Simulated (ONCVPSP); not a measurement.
phosphorus: ONCV pseudisation with revPBE, non-relativistic reference atom.

```
Element                 : phosphorus
Generator               : ONCVPSP 4.0.1
Type                    : optimised norm-conserving Vanderbilt (ONCV)
Functional              : revPBE
Relativity              : non-relativistic
Frozen core             : [Ne]
Valence charge          : 5
Reference configuration : 3s1.75 3p3.25
Partial waves           : 3s: rc 1.20 bohr, ncon 5, nbas 9, qcut 4.2 1/bohr, 3 projectors, debl 2.5 Ha; 3p: rc 1.40 bohr, ncon 5, nbas 8, qcut 5.4 1/bohr, 2 projectors, debl 0.6 Ha; d scattering state at 0.02 Ha: rc 1.05 bohr, ncon 4, nbas 8, qcut 10.4 1/bohr, 1 projector
Local potential         : polynomial inside 0.75 bohr (lpopt 5, dvloc0 4 Ha)
Core correction         : Teter function fitted to the true core (icmod 2), fcfact 0.4
```

All-electron outer shells of the reference configuration (revPBE, non-relativistic, ld1.x):

```csv
shell,level (eV),outermost node (bohr),outermost maximum (bohr)
2s,-173.56,0.14,0.42
2p,-124.85,–,0.36
3s,-14.05,0.66,1.58
3p,-5.64,0.64,1.83
```

Q: Is a potential produced?

A: No. ONCVPSP 4.0.1 stopped with "optimize: ERROR ps0norm > uunorm, code will stop": the continuity conditions at rc already need more norm inside rc than the all-electron wave has, so norm conservation cannot be met. It happened in the s channel.

The ONCVPSP run behind this lasted 0.41 s of wall time on one thread (processor not recorded).
